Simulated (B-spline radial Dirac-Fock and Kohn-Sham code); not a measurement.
Th²⁶⁺: scattering cross sections and density moments

System: the Th²⁶⁺ ion, 1s2 2s2 2p6 3s2 3p6 3d10 4s2 4p6 4d10 4f14 5s2 5p2.

Input of the calculation (task.json; shells as n, l, electrons):

```json
{"items": [{
  "Z": 90,
  "q": 26,
  "cfg": [[1, 0, 2], [2, 0, 2], [2, 1, 6], [3, 0, 2], [3, 1, 6], [3, 2, 10], [4, 0, 2], [4, 1, 6], [4, 2, 10], [4, 3, 14], [5, 0, 2], [5, 1, 2]],
  "A": 232,
  "rrms": 5.7848,
  "do": ["scatter"],
  "s": [0.0, 0.04, 0.05, 0.06, 0.08, 0.1, 0.13, 0.17, 0.21, 0.28, 0.36, 0.46, 0.6, 0.77, 0.99, 1.28, 1.66, 2.14, 2.76, 3.57, 4.61, 5.95, 7.69],
  "pz": [0, 0.1, 0.14, 0.18, 0.25, 0.34, 0.46, 0.62, 0.84, 1.1, 1.5, 2.1, 2.8, 3.8, 5.2, 7.0, 9.5, 13.0, 18.0, 24.0, 32.0],
  "hv_scatter": [2000, 8047.8, 10000, 17479.3, 20000, 50000, 100000, 1000000]
}]}
```

Launch: `python xray_run.py task.json out`

The computed values come from a radial atomic solver: Dirac-Fock orbitals of the configuration average with a finite nucleus.

* Sum of ⟨r⟩: 17.24 bohr
* Sum of ⟨r²⟩: 7.221 bohr²
* Sum of ⟨1/r⟩: 730.66 per bohr
* Langevin diamagnetic susceptibility: -5.72 × 10⁻⁶ cm³/mol
* Lamb shielding (α²/3)Σ⟨1/r⟩: 12970 ppm

Coherent scattering is the Thomson cross section weighted by f₀², without anomalous dispersion; incoherent scattering is Klein-Nishina weighted by S. The Lamb formula is the non-relativistic shielding expression. Electron correlation is left out. A dash stands where the photon energy is too low for the impulse approximation behind that column.

```csv
hν (keV),coherent (b),incoherent (b),incoherent per electron (b)
2,2667,–,–
8.0478,2023,4.331,0.0677
10,1779,5.765,0.0901
17.4793,1076,10.55,0.165
20,922.0,11.89,0.186
50,272.1,21.15,0.330
100,90.03,24.33,0.380
1000,1.327,13.30,0.208
```

Incoherent scattering overtakes coherent scattering between 100 and 1000 keV.
